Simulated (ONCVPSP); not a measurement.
# Fr, ONCV: configuration errors across variants

| Property | Result |
| --- | --- |
| Element | Fr |
| Generator | ONCVPSP 4.0.1 |
| Type | optimised norm-conserving Vanderbilt (ONCV) |
| Functional | PBEsol |
| Relativity | scalar-relativistic |
| Frozen core | [Xe] 4f14 5d10 |
| Valence charge | 9 |
| Reference configuration | 6s2 6p6 7s1 |
| Partial waves | 6s+7s: rc 3.40 bohr, ncon 4, nbas 8, qcut 4 1/bohr, 3 projectors, debl 1.1 Ha; 6p: rc 3.05 bohr, ncon 4, nbas 9, qcut 4.9 1/bohr, 2 projectors, debl 3.8 Ha; d scattering state at 0.12 Ha: rc 3.40 bohr, ncon 4, nbas 8, qcut 2.6 1/bohr, 2 projectors, debl 3.7 Ha |
| Local potential | polynomial inside 2.20 bohr (lpopt 5, dvloc0 2 Ha) |
| Core correction | polynomial model core, fcfact 0.3 |

In the d channel the program set the typed energies aside and used 0.050, 3.750 Ha.

All-electron excitation energies from the reference (eV): (1) 6s2 6p6 7s0 3.971; (2) 6s2 6p6 7s0.5 1.521; (3) 6s2 6p6 7s0 7p1 1.593; (4) 6s2 6p5 7s1 16.319.

A true bound ghost makes a file unfit for plane-wave use even where its test errors are small: the radial tests pick states by their node count and pass the ghost by.

Errors AE − PS in meV (a dash: test not solved or not reliable):

| change | (1) | (2) | (3) | (4) | bound ghosts | GHOST(+) flags above zero |
| --- | --- | --- | --- | --- | --- | --- |
| base | -0.9 | -0.2 | +1.4 | -22 | none | s, d |
| local potential polynomial inside 2.20 bohr (lpopt 5, dvloc0 -2.5 Ha) | -0.9 | -0.2 | +2.7 | -21 | none | s, p, d |
| local potential polynomial inside 2.20 bohr (lpopt 5, dvloc0 -1 Ha) | -0.9 | -0.2 | +2.6 | -21 | none | s, p, d |
| local potential polynomial inside 2.20 bohr (lpopt 5, dvloc0 0 Ha) | -0.9 | -0.2 | +2.4 | -21 | none | s, d |
| local potential polynomial inside 2.20 bohr (lpopt 5, dvloc0 2.5 Ha) | -0.5 | -0.2 | +30 | -8.5 | none | p, d |
| local potential polynomial inside 2.20 bohr (lpopt 5, dvloc0 4.5 Ha) | -0.9 | -0.2 | +2.7 | -21 | d | d |
| local potential polynomial inside 2.20 bohr (lpopt 5, dvloc0 7 Ha) | -0.9 | -0.2 | +2.3 | -22 | none | d |
| local potential polynomial inside 2.20 bohr (lpopt 5, dvloc0 8 Ha) | -1.0 | -0.2 | +2.1 | -22 | none | p, d |
| local potential polynomial inside 2.20 bohr (lpopt 5, dvloc0 9 Ha) | -1.0 | -0.2 | +1.4 | -22 | p | d |

(1) Give the same row for: local potential polynomial inside 2.20 bohr (lpopt 5, dvloc0 5 Ha).

Answers

(1) -0.9, -0.2, +2.6, -21; bound ghosts: d; GHOST(+) flags above zero: d.

Timing: 10 timed runs behind this took 5.6 to 5.8 s of wall time each (median 5.7 s), on one thread (processor not recorded).
